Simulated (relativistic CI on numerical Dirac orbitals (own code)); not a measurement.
# Energy levels of Rf13+

These numbers are calculated, not measured: Dirac-Coulomb-Breit CI, separate exchange-only KLI orbitals for each configuration, model QED (radiative potential, 1s self-energy scaled to tabulated hydrogen-like ionisation energies), unscaled Slater integrals (own radial code, finite nucleus).

CI space (outside the closed core [Xe] 4f14 5d10): 5f⁵6s²6p⁶, 5f⁷6s²6p⁴, 5f⁶6s6p⁶, 5f⁷6s6p⁵, 5f⁴6s²6p⁶7s, 5f³6s²6p⁶7s², 5f⁴6s²6p⁶8s. Levels of other configurations are missing.

```tsv
No.	Configuration	Term	J	E (cm⁻¹)	%	Next component (%)	jj configuration (%)
1	5f⁷(8S°)6p⁴(3P)	¹⁰P°	11/2	0.0	48	36 ⁸D°	5f5/2^5 5f7/2^2 6p3/2^2 (34)
2	5f⁷(8S°)6p⁴(3P)	⁸P°	9/2	9132.2	30	21 ⁶D°	5f5/2^5 5f7/2^2 6p3/2^2 (36)
3	5f⁷(6P°)6p⁴(3P)	⁶P°	7/2	26479.9	21	20 ⁸P°	5f5/2^5 5f7/2^2 6p3/2^2 (33)
4	5f⁷(8S°)6p⁴(3P)	⁶P°	3/2	29836.8	31	12 ⁴S°	5f7/2 6p3/2^2 (58)
5	5f⁷(4D°)6p⁴(3P)	⁶F°	11/2	34218.4	17	15 ⁴G°	5f7/2 6p3/2^2 (62)
6	5f⁷(8S°)6p⁴(3P)	⁶P°	5/2	35248.8	22	12 ⁴P°	5f7/2 6p3/2^2 (46)
7	5f⁷6s²6p⁴	⁴F°	9/2	38407.8	11	10 ⁴G°	5f7/2 6p3/2^2 (56)
8	5f⁷(6P°)6p⁴(1S)	⁶P°	7/2	38637.7	12	10 ⁴D°	5f7/2 6p3/2^2 (57)
9	5f⁷(4H°)6p⁴(3P)	⁶G°	3/2	44111.2	28	19 ⁸H°	5f5/2^5 5f7/2^2 6p3/2^2 (60)
10	5f⁷(8S°)6p⁴(1S)	⁸S°	7/2	44549.8	26	17 ⁶P°	5f5/2^5 5f7/2^2 6p3/2^2 (42)
11	5f⁷(4H°)6p⁴(3P)	⁶G°	5/2	45233.4	18	15 ⁸H°	5f5/2^5 5f7/2^2 6p3/2^2 (50)
12	5f⁷(6P°)6p⁴(3P)	⁸D°	9/2	47551.2	24	17 ⁶F°	5f5/2^5 5f7/2^2 6p3/2^2 (59)
13	5f⁷(6D°)6p⁴(3P)	⁸P°	7/2	50311.2	15	13 ⁶P°	5f5/2^5 5f7/2^2 6p3/2^2 (67)
14	5f⁷(4F°)6p⁴(3P)	⁶G°	13/2	50445.1	18	14 ⁸F°	5f5/2^5 5f7/2^2 6p3/2^2 (81)
15	5f⁷(4H°)6p⁴(3P)	⁶I°	11/2	52001.0	12	10 ⁶H°	5f5/2^5 5f7/2^2 6p3/2^2 (73)
16	5f⁷(6I°)6p⁴(3P)	⁸K°	21/2	52211.9	41	37 ⁶L°	5f5/2^5 5f7/2^2 6p3/2^2 (53)
17	5f⁷(6I°)6p⁴(3P)	⁸H°	9/2	53477.6	18	15 ⁶H°	5f5/2^5 5f7/2^2 6p3/2^2 (63)
18	5f⁷(6I°)6p⁴(3P)	⁸H°	7/2	56765.3	16	13 ⁶G°	5f5/2^5 5f7/2^2 6p3/2^2 (48)
19	5f⁷(4H°)6p⁴(3P)	⁶I°	15/2	57213.1	16	14 ⁸K°	5f5/2^5 5f7/2^2 6p3/2^2 (56)
20	5f⁷(6P°)6p⁴(1D)	⁶D°	5/2	57735.5	16	14 ⁶P°	5f5/2^5 5f7/2^2 6p3/2^2 (73)
21	5f⁷(6I°)6p⁴(3P)	⁸H°	11/2	58181.1	12	8 ⁶H°	5f5/2^5 5f7/2^2 6p3/2^2 (62)
22	5f⁷(6P°)6p⁴(1D)	⁶F°	7/2	58457.2	14	11 ⁶D°	5f5/2^5 5f7/2^2 6p3/2^2 (62)
23	5f⁷(6I°)6p⁴(3P)	⁸K°	19/2	58751.5	32	19 ⁶K°	5f5/2^4 5f7/2^3 6p3/2^2 (42)
24	5f⁷(6I°)6p⁴(3P)	⁸H°	5/2	59019.0	18	15 ⁶G°	5f5/2^4 5f7/2^3 6p3/2^2 (35)
25	5f⁷(6I°)6p⁴(3P)	⁸K°	17/2	59048.9	24	16 ⁶I°	5f5/2^5 5f7/2^2 6p3/2^2 (43)
26	5f⁷(6I°)6p⁴(3P)	⁸I°	13/2	59964.7	14	12 ⁶H°	5f5/2^4 5f7/2^3 6p3/2^2 (50)
27	5f⁷(4H°)6p⁴(1D)	⁴I°	9/2	60212.7	11	11 ⁶F°	5f5/2^5 5f7/2^2 6p3/2^2 (63)
28	5f⁷6s²6p⁴	⁶F°	11/2	60789.6	16	12 ⁸H°	5f5/2^5 5f7/2^2 6p3/2^2 (45)
29	5f⁷(4F°)6p⁴(3P)	⁴D°	1/2	60839.8	26	21 ⁶F°	5f5/2^5 5f7/2^2 6p3/2^2 (91)
30	5f⁷(6I°)6p⁴(1D)	⁶I°	17/2	61673.4	29	20 ⁴K°	5f5/2^5 5f7/2^2 6p3/2^2 (67)
31	5f⁷(6I°)6p⁴(1D)	⁶H°	15/2	61970.1	17	17 ⁶I°	5f5/2^5 5f7/2^2 6p3/2^2 (47)
32	5f⁷(6I°)6p⁴(3P)	⁶I°	13/2	62450.5	16	14 ⁶H°	5f5/2^5 5f7/2^2 6p3/2^2 (48)
33	5f⁷(6I°)6p⁴(3P)	⁸H°	9/2	63477.8	13	13 ⁶G°	5f5/2^5 5f7/2^2 6p3/2^2 (51)
34	5f⁷(4H°)6p⁴(1D)	⁴H°	7/2	63530.5	13	12 ⁶I°	5f5/2^5 5f7/2^2 6p3/2^2 (50)
35	5f⁷(6I°)6p⁴(3P)	⁸H°	3/2	63606.1	15	12 ⁶P°	5f5/2^5 5f7/2^2 6p3/2^2 (43)
36	5f⁷6s²6p⁴	⁶D°	3/2	64760.6	16	14 ⁴D°	5f5/2^5 5f7/2^2 6p3/2^2 (58)
37	5f⁷(4D°)6p⁴(3P)	⁶F°	11/2	65192.5	19	13 ⁴G°	5f5/2^5 5f7/2^2 6p3/2^2 (59)
38	5f⁷(6I°)6p⁴(3P)	⁶K°	19/2	65788.6	29	22 ⁴L°	5f5/2^5 5f7/2^2 6p3/2^2 (69)
39	5f⁷(6I°)6p⁴(3P)	⁶H°	5/2	66656.8	19	13 ⁴G°	5f5/2^5 5f7/2^2 6p3/2^2 (66)
40	5f⁷(4H°)6p⁴(1S)	⁴H°	7/2	67137.5	13	9 ²G°	5f5/2^5 5f7/2^2 6p3/2^2 (40)
41	5f⁷(6P°)6p⁴(3P)	⁶D°	5/2	68332.3	17	12 ⁶F°	5f5/2^5 5f7/2^2 6p3/2^2 (54)
42	5f⁷6s²6p⁴	⁶H°	15/2	68835.2	19	15 ⁶I°	5f5/2^5 5f7/2^2 6p3/2^2 (47)
43	5f⁷(4D°)6p⁴(3P)	⁶D°	9/2	69897.8	9	9 ⁴F°	5f5/2^5 5f7/2^2 6p3/2^2 (45)
44	5f⁷6s²6p⁴	⁶G°	11/2	70415.6	13	12 ⁶F°	5f5/2^4 5f7/2^3 6p3/2^2 (50)
45	5f⁷6s²6p⁴	⁶G°	13/2	70905.5	22	16 ⁸F°	5f5/2^5 5f7/2^2 6p3/2^2 (60)
```

Energies count from the lowest computed level; ° marks odd parity. Percentages are summed over parent terms; the parents shown are those of the largest component, closed shells are left out there. Filled j subshells are mostly left out of the jj labels.

The mean weight of the leading LS term, summed over parents, in these 45 levels is 20 %, and that of the leading jj configuration (from the same eigenvectors) 55 %, so jj coupling describes them better and the LS labels are nominal.

At this charge energies of transitions that change n are usually good to better than 1 %, and those within a shell (Δn = 0) to a few per cent. Terms inside the open d or f shell come out 10 to 20 % too wide with unscaled integrals. Levels and lines within the n = 5 or 6 shells can be off by up to 10 % or somewhat more, and those that change n by about 2 %, since core polarisation is missing. The computed lowest level isn't the tabulated ground level, which NIST ASD gives as 5f5 6H°5/2.

LS names give the leading component of a level, which can be under half, so a name can repeat, a term be missing and a line seem to break the LS rules.

Cost: the run behind this took 53 s (wall time) on one thread (processor not recorded).
